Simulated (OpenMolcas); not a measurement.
At2+: effect of the active space

```json
{
  "Program": "OpenMolcas 26.06",
  "Method": "SS-CASPT2 or its RAS form, IPEA 0.25 Eh, imaginary shift 0.1 Eh",
  "Basis": "ANO-RCC-VQZP",
  "Scalar Hamiltonian": "DKH2, point nucleus",
  "Spin-orbit coupling": "RASSI with atomic mean-field integrals over the reference wave functions, term energies averaged over their components"
}
```

A. 3 electrons in 3 orbitals (6p); 2S+1 = 4 odd, 1 root; 2S+1 = 2 odd, 8 roots; closed shells correlated: 5d 6s; CASPT2 step of the order of 4 core-seconds
B. 3 electrons in 9 orbitals (RAS2 6p; RAS3 6d 7s, at most 1 electron); 2S+1 = 4 odd, 1 root; 2S+1 = 2 odd, 8 roots; 2S+1 = 4 even, 18 roots; 2S+1 = 2 even, 54 roots; closed shells correlated: 5d 6s; CASPT2 step of the order of 2.8 core-minutes
C. 5 electrons in 9 orbitals (RAS2 6s 6p; RAS3 6d, at most 2 electrons); 2S+1 = 4 odd, 1 root; 2S+1 = 2 odd, 8 roots; 2S+1 = 4 even, 3 roots; 2S+1 = 2 even, 8 roots; closed shells correlated: 5d; CASPT2 step of the order of 30 core-seconds

Energies in cm⁻¹ above 6s² 6p³ ⁴S°_3/2.

```
                 Level      A      B      C
6s² 6p³ ⁴S°_3/2 [51 %]    0.0    0.0    0.0
6s² 6p³ ²D°_3/2 [56 %]  19930  19520  19510
       6s² 6p³ ²D°_5/2  26020  25620  25480
       6s² 6p³ ²P°_1/2  35610  37040  35360
6s² 6p³ ²P°_3/2 [63 %]  55040  55770  54230
```

Among A to C the level of the table that moves most is 6s² 6p³ ²P°_1/2, by 1700 cm-1 (lowest in C, highest in B). Moves below CASPT2's spread within the term are not significant.

Term energies are means over components that CASPT2 splits; among the terms shown or strongly mixed into the levels shown the widest spread is 140 cm-1 (6s² 6p³ ²D°, B). Over all roots computed the reference weight is 0.80 to 0.92 in B; the roots of lowest weight are the least certain, and an intruder state may touch them. Spin-orbit splittings of 6p shells tend to come out small when the coupling is added on scalar orbitals. With the s shell closed, the reference lacks s² → p² mixing (holds for A; B). The run also gave levels led by 6s² 6p² 6d, which use shells meant for correlation; these and all levels above them are left out (holds for C). Levels of configurations outside the active space are missing. Levels that lie high or do not pair safely by name in every column are left out.

A share in square brackets marks a mixed level and gives the weight of the term that names it, the lowest over the columns. ° marks odd parity.
